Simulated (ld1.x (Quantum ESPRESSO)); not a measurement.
Which change was made? (At, TM)

astatine, norm-conserving Troullier–Martins (Kleinman–Bylander form), made with ld1.x (Quantum ESPRESSO) 7.5 (PBE, scalar-relativistic). Core [Xe] 4f14, reference 5d10 6s2 6p3 (charge +2). Waves: 6s (bound): rc 1.40 bohr; 6p (bound): rc 1.85 bohr; 5d (bound): rc 1.15 bohr. Local part: all-electron potential smoothed inside 1.10 bohr (lloc = -2). Core correction: Bessel-smoothed model core inside 0.55 bohr.

Cutoffs, loose and tight: the cutoffs (Ry, on a coarse ladder) from which the occupation-weighted sum of valence levels, in a spherical-Bessel basis at the reference potential, stays within 10 and 1 mRy of its value at 400 Ry. They do not see the model core or the augmentation charge, which bear on the density cutoff. Test errors are all-electron minus pseudo excitation energies from the reference, over the configurations 5d10 6s2 6p5; 5d10 6s2 6p4; 5d10 6s2 6p2; 5d10 6s2 6p1; 5d10 6s2 6p5.3; 5d10 6s1 6p5; 5d10 6s1 6p6; variants that change the core or the reference have their own tests. The largest error is taken over the tests solved by every variant that gives reliable tests at all, those not shown here included: 5d10 6s1 6p5; 5d10 6s1 6p6; 5d10 6s2 6p2.

The base gives: outcome: generated; cutoff, loose: 110 Ry; cutoff, tight: 200 Ry; bound ghosts: s, p; largest test error (meV): -16.

(1) After one change the result is: outcome: generated; cutoff, loose: 110 Ry; cutoff, tight: 180 Ry; bound ghosts: s, p; largest test error (meV): -318. Which change was it?
A. local potential all-electron potential smoothed inside 1.10 bohr (lloc = -1)
B. reference 5d10 6s2 6p4.5
C. local potential all-electron potential smoothed inside 1.46 bohr (lloc = -2)

## Answers

(1) B. The others give: local potential all-electron potential smoothed inside 1.10 bohr (lloc = -1) → outcome: generated; cutoff, loose: 110 Ry; cutoff, tight: 180 Ry; bound ghosts: s, p; largest test error (meV): -11 | local potential all-electron potential smoothed inside 1.46 bohr (lloc = -2) → outcome: generated; cutoff, loose: 110 Ry; cutoff, tight: 200 Ry; bound ghosts: s; largest test error (meV): -18.

Cost: 4 timed runs behind this took 1.7 to 3 s of wall time each, on one thread (processor not recorded).
